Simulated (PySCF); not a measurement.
# Electron correlation in Fr⁷⁴⁺ (francium, charge +74)

[Ne] 3s2 3p1, 2P determinant. All numbers are calculated (PySCF 2.14, the spin-free X2C one-electron Hamiltonian (Gaussian nucleus), in an uncontracted even-tempered set (17 s from 24 bohr⁻², ratio 2.5; 12 p from 31 bohr⁻², ratio 2.5; 4 d from 120 bohr⁻², ratio 2.7; 4 f from 180 bohr⁻², ratio 2.7)). Frozen: 1s2; 11 electrons correlated; the 17 highest virtual orbitals of each spin left out.

```json
{"level": "CCSD", "correlation energy (mhartree)": "-529.97"}
{"level": "(T)", "correlation energy (mhartree)": "-0.24"}
{"level": "CCSD(T)", "correlation energy (mhartree)": "-530.21"}
```

Diagnostics: T1 = 0.00016, D1 = 0.0007, largest double amplitude 0.021.

Spin-orbit coupling, absent here, splits the open shell strongly.

Cost of the coupled-cluster step: of the order of 23 core-seconds, for 11 correlated electrons.

Iterations:

```
CC2 = 0
CCSD nocc = (np.int64(6), np.int64(5)), nmo = (83, 83)
frozen orbitals [[0, 84, 85, 86, 87, 88, 89, 90, 91, 92, 93, 94, 95, 96, 97, 98, 99, 100], [0, 84, 85, 86, 87, 88, 89, 90, 91, 92, 93, 94, 95, 96, 97, 98, 99, 100]]
max_cycle = 100
direct = 0
conv_tol = 1e-08
conv_tol_normt = 1e-06
diis_space = 8
diis_start_cycle = 0
Init t2, MP2 energy = -0.520928477160125
Init E_corr(UCCSD) = -0.520928477160129
cycle = 1  E_corr(UCCSD) = -0.52883219977191  dE = -0.00790372261  norm(t1,t2) = 0.00358014
cycle = 2  E_corr(UCCSD) = -0.52982680722514  dE = -0.000994607453  norm(t1,t2) = 0.000477769
cycle = 3  E_corr(UCCSD) = -0.529974034657988  dE = -0.000147227433  norm(t1,t2) = 6.59157e-05
cycle = 4  E_corr(UCCSD) = -0.529973733774606  dE = 3.00883382e-07  norm(t1,t2) = 9.88227e-07
cycle = 5  E_corr(UCCSD) = -0.529973735893743  dE = -2.11913709e-09  norm(t1,t2) = 1.70472e-08
UCCSD converged
E(UCCSD) = -17040.74187991524  E_corr = -0.5299737358937431
UCCSD(T) correction = -0.000236880804208013
```

At this charge the one-electron X2C treatment keeps the bare 1/r₁₂, with no two-electron picture change or Breit term. The effect here is smaller than on the frozen 1s shell; and a scalar Hamiltonian misses the large spin-orbit splitting of the p shells, which matters for ns² → np² pairs.
